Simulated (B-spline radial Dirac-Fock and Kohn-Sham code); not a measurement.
## Auger decay of the N7 hole in Fr³⁺

System: Fr³⁺ in the configuration [Xe] 4f14 5d10 6s2 6p4.

Input of the calculation (task.json; shells as n, l, electrons):

```json
{"items": [{
  "Z": 87,
  "q": 3,
  "cfg": [[1, 0, 2], [2, 0, 2], [2, 1, 6], [3, 0, 2], [3, 1, 6], [3, 2, 10], [4, 0, 2], [4, 1, 6], [4, 2, 10], [4, 3, 14], [5, 0, 2], [5, 1, 6], [5, 2, 10], [6, 0, 2], [6, 1, 4]],
  "A": 223,
  "rrms": 5.6951,
  "do": ["binding", "quiet", "decay"],
  "holes": ["K", "L1", "L2", "L3", "M1", "M2", "M3", "M4", "M5", "N1", "N2", "N3", "N4", "N5", "N6", "N7"]
}]}
```

Launch: `python xray_run.py task.json out`

The computed values come from a B-spline atomic structure program: a relativistic independent-particle model: LDA orbitals of the hole state, radiative multipoles to third order, Auger rates from the Coulomb interaction with a continuum orbital, Dirac-Fock energies. Kinetic energies are configuration averages from the vacuum level; the two-hole energies are estimated from single-hole states.

```tsv
transition	kinetic energy (eV)	width (meV)	share (%)
N7-O2P3	18.78	0.922	1.2
N7-O3P1	–	5.27	6.8
N7-O3P2	–	1.27	1.6
N7-O3P3	–	4.72	6.1
N7-O4O4	75.94	1.88	2.4
N7-O4O5	80.86	23.7	30.5
N7-O5O5	86.21	26.1	33.7
N7-O4P1	116.0	0.486	0.6
N7-O5P1	121.1	2.05	2.6
N7-O4P2	132.7	0.339	0.4
N7-O5P2	137.6	1.36	1.8
N7-O4P3	138.9	2.70	3.5
N7-O5P3	143.9	6.19	8.0
```

A dash stands for an energy that rests on an unreliable hole state.

The listed channels hold 99 % of the non-radiative rate. Summed by principal shells, of 0.0775 eV in all: NOO 66.6 %, NOP 32.8 %, NPP 0.6 %.
